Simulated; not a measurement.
The numbers below are computed, except where a source is named.
Sm2+, 60 electrons, occupied as [Xe] 4f5 5f1 (not the ground configuration).

Code: a radial shooting solver on a logarithmic mesh with Libxc functionals. Model: scalar-relativistic Kohn-Sham, r2SCAN, spin-polarised, spherical densities, finite nucleus; open shells are filled with parallel spins first (spin-orbit coupling, left out, can overturn this in heavy ions); meta-GGA in the generalised Kohn-Sham scheme; Fermi nuclear charge, rms radius 5.0819 fm.

Energy parts (hartree):
part                       energy
total                 -10426.6782
kinetic                11144.9705
electron-nucleus      -25326.9582
Hartree                 3990.4380
exchange-correlation    -235.1285

Orbitals (lengths in bohr, moments of r in powers of bohr; r(max) is where P^2 peaks):
1s up: occ. 1; eigenvalue (hartree) -1718.777; <r> 0.02275; <1/r> 68.81; <r^4> 1.319e-06; r(max) 0.01449
1s down: occ. 1; eigenvalue (hartree) -1718.777; <r> 0.02275; <1/r> 68.81; <r^4> 1.319e-06; r(max) 0.01449
2s up: occ. 1; eigenvalue (hartree) -282.4177; <r> 0.09698; <1/r> 15.95; <r^4> 0.0002122; r(max) 0.08211
2s down: occ. 1; eigenvalue (hartree) -282.4185; <r> 0.09698; <1/r> 15.95; <r^4> 0.0002122; r(max) 0.08211
2p up: occ. 3; eigenvalue (hartree) -251.9058; <r> 0.08548; <1/r> 14.95; <r^4> 0.0001576; r(max) 0.06636
2p down: occ. 3; eigenvalue (hartree) -251.9060; <r> 0.08548; <1/r> 14.95; <r^4> 0.0001576; r(max) 0.06636
3s up: occ. 1; eigenvalue (hartree) -62.95568; <r> 0.2546; <1/r> 5.842; <r^4> 0.008301; r(max) 0.2334
3s down: occ. 1; eigenvalue (hartree) -62.87627; <r> 0.2544; <1/r> 5.848; <r^4> 0.008272; r(max) 0.2333
3p up: occ. 3; eigenvalue (hartree) -53.36586; <r> 0.2531; <1/r> 5.500; <r^4> 0.008707; r(max) 0.2289
3p down: occ. 3; eigenvalue (hartree) -53.28629; <r> 0.2529; <1/r> 5.506; <r^4> 0.008670; r(max) 0.2288
3d up: occ. 5; eigenvalue (hartree) -40.37644; <r> 0.2311; <1/r> 5.211; <r^4> 0.007064; r(max) 0.1880
3d down: occ. 5; eigenvalue (hartree) -40.31420; <r> 0.2308; <1/r> 5.216; <r^4> 0.007018; r(max) 0.1879
4s up: occ. 1; eigenvalue (hartree) -13.48980; <r> 0.5789; <1/r> 2.444; <r^4> 0.2073; r(max) 0.5395
4s down: occ. 1; eigenvalue (hartree) -13.28722; <r> 0.5787; <1/r> 2.444; <r^4> 0.2071; r(max) 0.5391
4p up: occ. 3; eigenvalue (hartree) -10.31769; <r> 0.6123; <1/r> 2.252; <r^4> 0.2710; r(max) 0.5627
4p down: occ. 3; eigenvalue (hartree) -10.11302; <r> 0.6121; <1/r> 2.252; <r^4> 0.2712; r(max) 0.5622
4d up: occ. 5; eigenvalue (hartree) -5.84863; <r> 0.6680; <1/r> 1.980; <r^4> 0.4345; r(max) 0.5869
4d down: occ. 5; eigenvalue (hartree) -5.64131; <r> 0.6687; <1/r> 1.979; <r^4> 0.4403; r(max) 0.5864
4f up: occ. 5; eigenvalue (hartree) -1.05446; <r> 0.8936; <1/r> 1.449; <r^4> 2.617; r(max) 0.6047
4f down: occ. 0; eigenvalue (hartree) -0.86540; <r> 0.9314; <1/r> 1.414; <r^4> 3.377; r(max) 0.6071
5s up: occ. 1; eigenvalue (hartree) -2.50456; <r> 1.372; <1/r> 0.9651; <r^4> 6.483; r(max) 1.243
5s down: occ. 1; eigenvalue (hartree) -2.40283; <r> 1.400; <1/r> 0.9411; <r^4> 7.065; r(max) 1.259
5p up: occ. 3; eigenvalue (hartree) -1.70087; <r> 1.570; <1/r> 0.8315; <r^4> 11.59; r(max) 1.395
5p down: occ. 3; eigenvalue (hartree) -1.62682; <r> 1.603; <1/r> 0.8094; <r^4> 12.54; r(max) 1.417
5d up: occ. 0; eigenvalue (hartree) -0.71353; <r> 2.228; <1/r> 0.5796; <r^4> 55.57; r(max) 1.823
5d down: occ. 0; eigenvalue (hartree) -0.65638; <r> 2.209; <1/r> 0.5805; <r^4> 52.69; r(max) 1.853
5f up: occ. 1; eigenvalue (hartree) -0.22660; <r> 5.794; <1/r> 0.2055; <r^4> 2110; r(max) 5.214
6s up: occ. 0; eigenvalue (hartree) -0.62997; <r> 3.397; <1/r> 0.3740; <r^4> 237.2; r(max) 3.095
6s down: occ. 0; eigenvalue (hartree) -0.54646; <r> 3.390; <1/r> 0.3838; <r^4> 244.0; r(max) 3.053

The highest occupied level is 5f up at -6.166 eV. The configuration is held as typed, so some empty levels lie below it. The electron density at the nucleus is 5.565e+05 e/bohr^3 (large components only). Spin moment in Bohr magnetons: 6. The density falls to 0.001 e/bohr^3 at r = 3.85 bohr. The spin density at the nucleus is 4.80 e/bohr^3 (1s 0.02, 2s -0.26, 3s -11.98, 4s 0.48, 5s 16.53).

Run time: the calculation behind this needed 0.35 s on one thread of Intel Xeon Platinum 8259CL. The host was shared with other jobs, which can slow a run.
